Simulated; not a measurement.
Results of a calculation; reference values are marked as such.
Species: Fl. Configuration: [Rn] 5f14 6d10 7s2 7p2 (a chosen configuration; the ground configuration is not known).

Code: a radial shooting solver on a logarithmic mesh with Libxc functionals. Model: Dirac Kohn-Sham, exchange-only PBE, spin-unpolarised, spherical densities, finite nucleus; open shells fill j = l - 1/2 first; Fermi nuclear charge, rms radius 6.1 fm (estimated from 0.836 A^(1/3) + 0.57 fm).

Energy parts (hartree):
total: -49738.7606
kinetic: 72518.0739
electron-nucleus: -139154.6411
Hartree: 17619.9332
exchange: -722.1265

Orbitals (lengths in bohr, moments of r in powers of bohr):
orbital  occ.  eigenvalue (hartree)       <r>  small-component weight
1s1/2       2             -7383.596  0.009488                2.15e-01
2s1/2       2             -1513.385   0.03886                5.35e-02
2p1/2       2             -1478.437   0.02992                5.44e-02
2p3/2       4             -1036.949   0.04369                4.04e-02
3s1/2       2             -407.0658    0.1034                1.88e-02
3p1/2       2             -389.1303   0.09524                1.90e-02
3p3/2       4             -282.0732    0.1198                1.48e-02
3d3/2       4             -253.1704    0.1020                1.47e-02
3d5/2       6             -235.3148    0.1085                1.39e-02
4s1/2       2             -117.2006    0.2219                7.37e-03
4p1/2       2             -108.2301    0.2170                7.32e-03
4p3/2       4             -77.55593    0.2615                5.71e-03
4d3/2       4             -63.44334    0.2527                5.48e-03
4d5/2       6             -58.59089    0.2644                5.15e-03
4f5/2       6             -40.09505    0.2434                4.80e-03
4f7/2       8             -38.65908    0.2488                4.66e-03
5s1/2       2             -30.85094    0.4378                2.82e-03
5p1/2       2             -26.77442    0.4436                2.72e-03
5p3/2       4             -17.88086    0.5302                2.06e-03
5d3/2       4             -11.90324    0.5584                1.82e-03
5d5/2       6             -10.66055    0.5837                1.69e-03
5f5/2       6              -3.57196    0.6668                1.26e-03
5f7/2       8              -3.30114    0.6826                1.21e-03
6s1/2       2              -5.76537    0.8862                8.64e-04
6p1/2       2              -4.25432    0.9401                7.68e-04
6p3/2       4              -2.32395     1.168                5.08e-04
6d3/2       4              -0.58911     1.500                3.07e-04
6d5/2       6              -0.43296     1.623                2.63e-04
7s1/2       2              -0.45098     2.230                1.36e-04
7p1/2       2              -0.15337     2.915                7.66e-05
7p3/2       0              -0.03918     4.875                2.31e-05

The highest occupied level is 7p1/2 at -4.173 eV. Summed over all electrons, <r^2> = 85.60 bohr^2, which gives a Langevin (diamagnetic) susceptibility term of -67.8 x 10^-6 cm^3/mol. The electron density at the nucleus is 4.196e+07 e/bohr^3. The density falls to 0.001 e/bohr^3 at r = 4.53 bohr.

The calculation behind this took 0.3 s on one thread of Arm Neoverse N1. The host was shared with other jobs, which can slow a run.
